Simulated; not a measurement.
Total energies of CuCp(CO) (C6H5CuO) from the program at PBE-D4/def2-TZVPD, gas phase (1 Eh = 27.2114 eV = 2625.5 kJ/mol). The reference geometry is relaxed at PBE-D4/def2-SVP.

```xyz
13

Cu   -0.1844   -0.6231   -0.8281
C    -0.5082    1.3527    0.0870
C     0.9015    1.1320   -0.0623
C     1.2560   -0.0157    0.7222
C     0.0655   -0.5042    1.3562
C    -1.0248    0.3415    0.9636
H    -1.0873    2.1597   -0.3786
H     1.5895    1.7406   -0.6619
H     2.2627   -0.4386    0.8276
H     0.0020   -1.3664    2.0315
H    -2.0684    0.2395    1.2861
C    -0.4981   -1.6674   -2.2167
O    -0.7060   -2.3506   -3.1265
```

```tsv
state	geometry	energy (Eh)
charge 0 singlet	reference	-1946.93597
charge -1 doublet	reference	-1946.92176
free Cu atom (doublet)	–	-1640.24452
free C atom (triplet)	–	-37.79605
free H atom (doublet)	–	-0.49962
free O atom (triplet)	–	-75.01069
```

(1) Work out the vertical electron affinity, to the doublet.

(2) What is the binding energy per atom against free atoms?

(1) E(charge 0 singlet) − E(charge -1 doublet) = -1946.93597 − (-1946.92176) = -0.01421 Eh = -0.39 eV; negative, so the extra electron isn't bound.

(2) Atoms: 1 × (-1640.24452) + 6 × (-37.79605) + 5 × (-0.49962) + 1 × (-75.01069) = -1944.52961 Eh. Binding: -1944.52961 − (-1946.93597) = 2.40636 Eh = 65.48 eV, or 5.04 eV for each of 13 atoms (no zero-point energy, no counterpoise term).

At PBE-D4/def2-TZVPD the highest occupied level of the charge -1 doublet lies above zero (up to 2.62 eV). By energy differences it is unbound by 0.39 eV (vertical, against the charge 0 singlet, at PBE-D4/def2-TZVPD) and held by the finite basis.

Of two timed runs behind this (PBE-D4/def2-TZVPD single point; inputs of 13 atoms), the shorter took 22 s of wall time and the longer 3.2 min, on 4 threads of Intel Xeon at 2.5 GHz. Launch command: `dft run in.yaml --threads 4 --pin off --events-out ev --progress --plain --max-ram 4787MiB`. The hosts were shared, and the program was a development build.
